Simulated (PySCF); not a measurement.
From a computed spectrum to the compound

A species of 7 atoms with charge 1 has these harmonic modes (PBE0, small Gaussian bases with core potentials, PySCF 2.14.0):

| cm⁻¹ | km/mol | symmetry |
| --- | --- | --- |
| 26 | 0.2 | a1 |
| 104 | 5.6 | b2 |
| 108 | 0.0 | a2 |
| 126 | 38.6 | b1 |
| 167 | 19.4 | a1 |
| 325 | 22.8 | a1 |
| 330 | 185.1 | b2 |
| 527 | 14.6 | b2 |
| 532 | 16.5 | a1 |
| 533 | 0.0 | a2 |
| 537 | 25.6 | b1 |
| 1049 | 131.3 | b2 |
| 1056 | 11.8 | a1 |
| 2007 | 3477.1 | b2 |
| 2059 | 959.4 | a1 |

Task: Which species is it, and in which structure?

Result: [Er(NCS)2]+ (singlet in the valence; each metal's 4f electrons, 11 of them, lie in its core potential, out of spins and levels):
```xyz
7

Er    0.0000    0.0000   -0.9472
N     1.7045    0.0000    0.1947
C     2.6276    0.0000    0.9943
S     3.8118    0.0000    1.9995
N    -1.7045    0.0000    0.1947
C    -2.6276    0.0000    0.9943
S    -3.8118    0.0000    1.9995
```
Ideal gas at 298.15 K and 1 bar: S = 416.3 J/(mol K), Cp = 109.9 J/(mol K), H − H(0 K) = 23.8 kJ/mol (rigid rotor, harmonic modes, spin degeneracy alone, that of the 4f electrons in the core included; the modes under 60 cm⁻¹ make these uncertain). An lcecp potential fixes the number of 4f electrons, so in runs with it no electron can move into or out of that shell.
 This is one of several that fit.

Cost: the PySCF run behind this (7 atoms in its input) needed 2 min (wall time) on 2 threads of Arm Neoverse V1. The host was shared with other jobs.
